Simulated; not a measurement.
A set of 12 reactions (redistribution), with CCSD(T)/CBS values in kJ/mol:

```csv
reaction,ΔE
`C=N[SiH2]S` + `BCS` → `SC[SiH2]S` + `BN=C`,-81.1
`CO[SiH](F)O[SiH2]F` + `[F][GeH2][SH]` → `F[SiH2]O[SiH](F)F` + `C[O][GeH2][SH]`,-15.6
`CBC[SiH2]O` + `[SH][InH2]` → `C[BH][InH2]` + `O[SiH2]CS`,192.1
`C[O][AlH][F]` + `[CH3][In]([Cl])[Br]` → `C[O][Al]([F])[Cl]` + `[CH3][InH][Br]`,-30.1
`[CH3][SbH2]` + `[SiH3][SiH2]CCl` → `ClC[SiH2][SbH2]` + `C[SiH3]`,-59.8
`F[Si](F)(Cl)Cl` + `C[S][Ge][OH]` → `CS[Si](F)(Cl)Cl` + `[OH][Ge][F]`,52.5
`C[SiH](O)[SnH3]` + `C=[Se]` → `C[SiH2][SnH3]` + `OC=[Se]`,114.3
`BB(C)BCl` + `Cl[SiH]1C[SiH2]1` → `BB(C)Cl` + `ClB[SiH]1C[SiH2]1`,-15.2
`O[SiH2][SiH2]Br` + `[NH2][Ga]([Cl])[Br]` → `O[SiH2][SiH2]Cl` + `[NH2][Ga]([Br])[Br]`,-8.5
`[SiH3][SiH]1C=CS1` + `CN[SiH](C)F` → `C[SiH](F)N[SiH3]` + `C[SiH]1C=CS1`,-138.0
`F[Si](F)(Cl)Cl` + `C#CC[SiH](F)Cl` → `C#C[Si](F)(Cl)Cl` + `FC[SiH](F)Cl`,205.6
`CC(C)[O][Cd][NH2]` + `C[S][AlH][F]` → `C[S][Cd][NH2]` + `CC(C)[O][AlH][F]`,-102.6
```

Gas-phase electronic energies from the program, PBE0-D4/def2-TZVP geometries. CCSD(T)/CBS is the MP2 limit (def2-TZVPP, def2-QZVPP) plus CCSD(T) − MP2 in def2-TZVPP, frozen cores. This one scheme is used for every species. Functionals use def2-TZVPP. B3LYP here is the variant with VWN-RPA as its local correlation; programs differ in this. Elements past krypton have def2 core potentials. For Br, Cd, Ga, Ge, In, Sb, Se, Sn outer-core shells are correlated without core-valence functions, which leaves a few kJ/mol of doubt a bond. Scalar relativity is left out up to krypton. Each species was taken in one conformer, which may not be the lowest.

Task: Give the mean, mean absolute and largest difference (level minus CCSD(T)/CBS, kJ/mol) for: PBE-D4, r2SCAN-D4, B3LYP-D4, ωB97X-V, B2PLYP, r2SCAN, PBE0, HF/def2-TZVPP, MP2/def2-TZVPP, SCS-MP2/def2-TZVPP, CCSD(T)/def2-TZVPP, HF/def2-QZVPP, MP2/def2-QZVPP, MP2/CBS(def2). (Best estimate.)

Result: Computed: 
| level | mean | mean absolute | largest |
| --- | --- | --- | --- |
| PBE-D4 | -3.8 | 11.8 | -33.2 |
| r2SCAN-D4 | -2.0 | 5.4 | -23.2 |
| B3LYP-D4 | -2.3 | 5.6 | -15.4 |
| ωB97X-V | -1.1 | 5.2 | -15.1 |
| B2PLYP | -0.9 | 2.9 | -10.1 |
| r2SCAN | -1.9 | 5.3 | -23.6 |
| PBE0 | -1.7 | 5.9 | -25.5 |
| HF/def2-TZVPP | 3.5 | 9.5 | 29.4 |
| MP2/def2-TZVPP | -1.2 | 3.2 | -8.9 |
| SCS-MP2/def2-TZVPP | -0.4 | 1.7 | 6.6 |
| CCSD(T)/def2-TZVPP | -0.3 | 2.1 | 4.0 |
| HF/def2-QZVPP | 3.9 | 9.9 | 30.3 |
| MP2/def2-QZVPP | -0.9 | 3.6 | -10.3 |
| MP2/CBS(def2) | -0.9 | 4.0 | -10.4 |

The largest T1 diagnostic in the set is 0.017, for `OC=[Se]` (customary mark 0.02).

CCSD(T)/CBS is a level of theory with its own doubt, and the functionals carry their triple-zeta basis error, so these figures describe this set and don't rank the functionals.

Wall-clock times of runs on species here (4 to 15 atoms): PBE-D4/def2-TZVPP single point (47 runs), 0.55 to 11 s each on 2 to 4 threads, plus one NVIDIA H100 GPU for 3 of the runs; B3LYP-D4/def2-TZVPP single point (47 runs), 0.7 to 18 s each on 2 to 4 threads, plus one NVIDIA H100 GPU for 3 of the runs; MP2/def2-QZVPP single point (41 runs), 3.1 to 46 s each on 2 to 4 threads, plus one NVIDIA H100 GPU for 4 of the runs; PBE0-D4/def2-TZVP vibrational analysis (36 runs), 11 s to 3.6 min each on 2 to 4 threads, plus one NVIDIA H100 GPU for 3 of the runs. They ran on various AMD EPYC, Arm Neoverse and Intel Xeon processors (where recorded). Some hosts and some GPUs were shared, and the program was a development build.
